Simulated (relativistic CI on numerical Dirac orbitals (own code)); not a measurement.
One change at a time: Bh⁸⁸⁺

Base calculation: Dirac-Coulomb-Breit CI, orbitals from a KLI potential per configuration, a model potential for QED, unscaled Slater integrals.

CI space (outside the closed core [Ne]): 3s²3p⁶3d, 3s²3p⁵3d², 3s3p⁶3d², 3s²3p⁶4s, 3s²3p⁶4p, 3s²3p⁶4d, 3s²3p⁵3d4s, 3s²3p⁶4f, 3s²3p⁵3d4p, 3p⁶3d³, 3p⁵3d⁴, 3p⁵3d³4s. Double excitations out of closed p, d and f shells are left out; levels of such configurations are missing from the list, as are those of other unlisted configurations, and high levels can miss mixing partners. These lack a partner that the ground configuration has and come out too high: 3s²3p⁵3d4p.

The lowest level and the first level of each name with at least 55 % of one term (blank where a level has no safe partner in the second run):

| Level | Base (eV) | Shift (eV) |
| --- | --- | --- |
| 3s²3p⁶3d ²D3/2 | 0.00 | 0.00 |
| 3s²3p⁵3d² ⁴D°1/2 | 424.30 | +3.31 |
| 3s²3p⁶3d ²D5/2 | 425.48 | 0.00 |
| 3s²3p⁵3d² ⁴G°9/2 | 834.33 | +3.21 |
| 3s²3p⁵3d² ²H°11/2 | 850.30 | +1.27 |
| 3s²3p⁵3d² ²G°9/2 | 879.85 | -1.37 |
| 3s²3p⁵3d² ²F°5/2 | 920.65 | -5.29 |
| 3s²3p⁵3d² ²P°1/2 | 929.57 | -6.10 |
| 3s²3p⁵3d² ⁴G°11/2 | 1257.27 | +2.44 |
| 3s3p⁶3d² ⁴F3/2 | 3066.98 | +2.06 |
| 3s²3p⁵3d² ²H°9/2 | 3097.00 | +0.33 |
| 3s3p⁶3d² ⁴F7/2 | 3486.36 | +2.39 |
| 3s3p⁶3d² ⁴P3/2 | 3503.75 | +0.93 |
| 3s3p⁶3d² ²G9/2 | 3511.96 | -0.47 |
| 3s3p⁶3d² ²F5/2 | 3518.97 | -0.87 |
| 3s3p⁶3d² ²G7/2 | 3527.11 | -1.84 |
| 3s3p⁶3d² ²P1/2 | 3542.59 | -2.85 |
| 3s3p⁶3d² ⁴F9/2 | 3911.55 | +2.13 |

At this charge energies of transitions that change n are usually good to better than 1 %, and those within a shell (Δn = 0) to a few per cent.

Q: One thing was changed in a second run, which moved the levels as shown. Which?
A. QED terms removed
B. one mean potential for all configurations
C. configuration mixing switched off
D. valence Slater integrals scaled by 0.9
E. Breit term removed

A: D. Valence Slater integrals scaled by 0.9. Scaling acts on the splittings between terms and on the mixing, and leaves the fine structure of pure LS terms nearly alone; in jj coupling it moves the levels of one term differently.

LS names give the leading component of a level, which can be under half, so a name can repeat, a term be missing and a line seem to break the LS rules.

Of two timed runs behind this, the shorter took 0.86 s of wall time and the longer 0.87 s, on one thread of Intel Xeon Platinum 8259CL (Skylake/Cascade Lake). The hosts were shared with other jobs, which can slow a run.
